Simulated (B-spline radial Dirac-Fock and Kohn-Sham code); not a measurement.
## Magnetic form factor of the 5f shell of Md¹⁴⁺

System: mendelevium as Md¹⁴⁺, configuration [Xe] 4f14 5d10 5f6 6s2 6p1.

Level of theory: Dirac-Fock orbitals of the configuration average with a finite nucleus; a radial finite-basis atomic code. ⟨j_K⟩ is the integral of the 5f radial density with the spherical Bessel function j_K(4πsr), s = sin θ/λ.

```
s (Å⁻¹)     ⟨j0⟩     ⟨j2⟩    ⟨j4⟩    ⟨j6⟩
      0   1.0000   0.0000  0.0000  0.0000
   0.05   0.9852   0.0059  0.0000  0.0000
    0.1   0.9419   0.0230  0.0002  0.0000
   0.15   0.8736   0.0492  0.0010  0.0000
    0.2   0.7856   0.0817  0.0029  0.0001
   0.25   0.6842   0.1171  0.0066  0.0002
    0.3   0.5761   0.1518  0.0124  0.0006
   0.35   0.4679   0.1827  0.0206  0.0014
    0.4   0.3648   0.2075  0.0310  0.0027
   0.45   0.2713   0.2245  0.0433  0.0048
    0.5   0.1902   0.2331  0.0567  0.0078
    0.6   0.0696   0.2266  0.0841  0.0166
    0.7   0.0019   0.1957  0.1068  0.0288
    0.8  -0.0249   0.1524  0.1206  0.0429
    0.9  -0.0255   0.1071  0.1240  0.0565
      1  -0.0129   0.0671  0.1181  0.0678
    1.1   0.0037   0.0359  0.1054  0.0753
    1.2   0.0189   0.0143  0.0889  0.0787
    1.4   0.0368  -0.0049  0.0538  0.0742
    1.6   0.0386  -0.0043  0.0256  0.0600
```

Radial moments of the shell: ⟨r²⟩ = 0.8102, ⟨r⁴⟩ = 1.009, ⟨r⁶⟩ = 1.787 in powers of bohr.

Values without a named source are computed, but for edge energies of neutral atoms, which are taken from tables.
